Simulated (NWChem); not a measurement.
```json
[
 {"": "A", "SMILES": "[F][Hf](=[S])[Cl]", "formula": "HfSClF", "geometry optimised at": "PBE0/def2-SVP"},
 {"": "B", "SMILES": "[OH][Bi]([OH])[F]", "formula": "BiH2O2F", "geometry optimised at": "PBE0/def2-SVP"},
 {"": "C", "SMILES": "C[Si](F)(F)Cl", "formula": "CH3ClF2Si", "geometry optimised at": "PBE-D3(BJ)/def2-SVP"},
 {"": "D", "SMILES": "[F][Sn]([F])([Cl])[Cl]", "formula": "SnCl2F2", "geometry optimised at": "PBE-D3(BJ)/def2-SVP"}
]
```

Question: Rank by dipole moment, lowest first, as NWChem gives it at PBE/def2-SVP; def2 core potentials past Kr. Flexible species stand in one conformer each, which need not be the lowest.

Answer: D (1.27 D), B (1.58 D), C (2.35 D), A (4.54 D)
